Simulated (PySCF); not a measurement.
## Core levels of trans-PdCl2(CNMe)2, C4H6Cl2N2Pd

Geometry:
```tsv
atom	x (Å)	y (Å)	z (Å)
Pd1	0.007	-0.005	0.002
Cl2	2.323	-0.024	-0.013
C3	0.017	1.948	-0.004
N4	0.015	3.109	-0.009
C5	0.002	4.514	-0.017
H6	0.824	4.890	-0.642
H7	0.127	4.892	1.008
H8	-0.955	4.874	-0.420
Cl9	-2.311	0.015	0.016
C10	-0.008	-1.959	0.009
N11	-0.012	-3.119	0.015
C12	-0.015	-4.524	0.024
H13	-0.075	-4.901	-1.007
H14	-0.881	-4.891	0.591
H15	0.909	-4.895	0.490
```

[PySCF integrals, density fitting: core levels; PBE0/pcSseg-1 (x2c-TZVPall-2c with s functions decontracted on Pd), gas phase, finite nuclei, PBE0-D3(BJ)/def2-SVP geometry]

Spinor energies are not binding energies: they lack relaxation and carry the functional's self-interaction error, while the splittings of deep shells compare well with spectra.

Problem. List the spinor energies −ε of Pd1 between 25 eV and 9 keV with their spin–orbit splittings (spin–orbit X2C-1e with SNSO screening).

Solution. 
| shell | −ε (eV) | splitting (eV) |
| --- | --- | --- |
| 2s | 3561.0 |  |
| 2p1/2 | 3300.6 | 159.10 |
| 2p3/2 | 3141.5 |  |
| 3s | 655.0 |  |
| 3p1/2 | 552.0 | 28.08 |
| 3p3/2 | 523.9 |  |
| 3d3/2 | 341.9 | 5.50 |
| 3d5/2 | 336.4 |  |
| 4s | 94.76 |  |
| 4p1/2 | 62.39 | 4.66 |
| 4p3/2 | 57.73 |  |

Timing: the PySCF run behind this (15 atoms in its input) took 4.4 min (wall time) on one thread of AMD EPYC 9R45, with a peak memory of 2 GiB. The host was shared with other jobs.
